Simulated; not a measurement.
The americium ion Am+, configuration [Rn] 5f7 7s1 (the NIST ground configuration).

All-electron calculation, scalar-relativistic Kohn-Sham, PBE, spin-unpolarised, spherical densities, finite nucleus; Fermi nuclear charge, rms radius 5.9048 fm. Program: a radial shooting solver on a logarithmic mesh with Libxc functionals.

Energy parts (eV):
total: -826297.03
kinetic: 983854.57
electron-nucleus: -2102274.86
Hartree: 305729.94
exchange-correlation: -13606.67

Orbitals (lengths in bohr, moments of r in powers of bohr; r(max) is where P^2 peaks):
| orbital | occ. | eigenvalue (eV) | r(max) |
|---|---|---|---|
| 1s | 2 | -125406.0 | 0.007663 |
| 2s | 2 | -23746.46 | 0.04596 |
| 2p | 6 | -19515.75 | 0.03962 |
| 3s | 2 | -6061.880 | 0.1303 |
| 3p | 6 | -4895.886 | 0.1339 |
| 3d | 10 | -3930.340 | 0.1096 |
| 4s | 2 | -1577.212 | 0.2897 |
| 4p | 6 | -1196.607 | 0.3111 |
| 4d | 10 | -829.6297 | 0.3138 |
| 4f | 14 | -447.0007 | 0.2709 |
| 5s | 2 | -358.6332 | 0.5968 |
| 5p | 6 | -239.0493 | 0.6645 |
| 5d | 10 | -117.4467 | 0.7467 |
| 6s | 2 | -57.0123 | 1.266 |
| 6p | 6 | -29.2083 | 1.528 |
| 7s | 1 | -9.0196 | 3.254 |
| 5f | 7 | -8.8199 | 0.9564 |

The highest occupied level is 5f at -8.820 eV. The electron density at the nucleus is 8.752e+06 e/bohr^3 (large components only). For comparison, the ionisation energy in NIST's Atomic Spectra Database is 11.7 eV (semi-empirical). In exact Kohn-Sham theory the highest level is minus the ionisation energy, but local and semilocal functionals leave it too shallow, through self-interaction and a potential that decays too fast; potentials with the right tail come closer. Summed over all electrons, <r^2> = 72.86 bohr^2, which gives a Langevin (diamagnetic) susceptibility term of -57.7 x 10^-6 cm^3/mol.

Beside tabulated values, note that spin-unpolarised runs miss the spin-polarisation part of the exchange energy of open shells, and scalar-relativistic runs lack spin-orbit coupling.

Timing: the run behind this took 0.26 s of wall time on one thread (processor not recorded).
